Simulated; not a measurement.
Reactions of C₃H₆ClF (`FCCCCl`).

Computed with an electronic-structure code on PBE0-D4/def2-TZVP structures; ΔE is electronic, products minus reactants. CCSD(T)/CBS is the MP2 limit (def2-TZVPP, def2-QZVPP) plus CCSD(T) − MP2 in def2-TZVPP, frozen cores. This one scheme is used for every species. Functionals use def2-TZVPP. Elements past krypton have def2 core potentials. For I outer-core shells are correlated without core-valence functions, which leaves a few kJ/mol of doubt a bond. Each species was taken in one conformer, which may not be the lowest.

| reaction | CCSD(T)/CBS(def2) (eV) |
| --- | --- |
| `FCCCCl` + `C[SiH3]` → `FCCC[SiH3]` + `CCl` | 0.20 |
| `FCCCCl` + `C=N` → `N=CCCl` + `CCF` | -0.15 |
| `FCCCCl` + HI → `ClCCI` + `CF` | 0.14 |
| `FCCCCl` + `FBS` → `FBSCF` + `CCCl` | ? |
| `FCCCCl` + `OC(F)(F)F` → `FCCOC(F)(F)F` + `CCl` | 0.58 |
| `FCCCCl` + `CBO` → `OBCCCl` + `CCF` | 0.07 |
| `FCCCCl` + `CCN` → `CCNCF` + `CCCl` | ? |

(1) Fill in the missing values. (Estimate.)

Largest T1 diagnostic: 0.014, for `FBS`.

Answers

(1) Computed: `FCCCCl` + `FBS` → `FBSCF` + `CCCl`: +0.21 eV; `FCCCCl` + `CCN` → `CCNCF` + `CCCl`: -0.04 eV.

Wall times of runs on species here: PBE0-D4/def2-TZVP vibrational analysis (14 runs), 3.6 s to 2.3 min each. They ran on 2 to 4 threads of Arm Neoverse V1 or Arm Neoverse V2 (where recorded). Some shared hosts; development build.
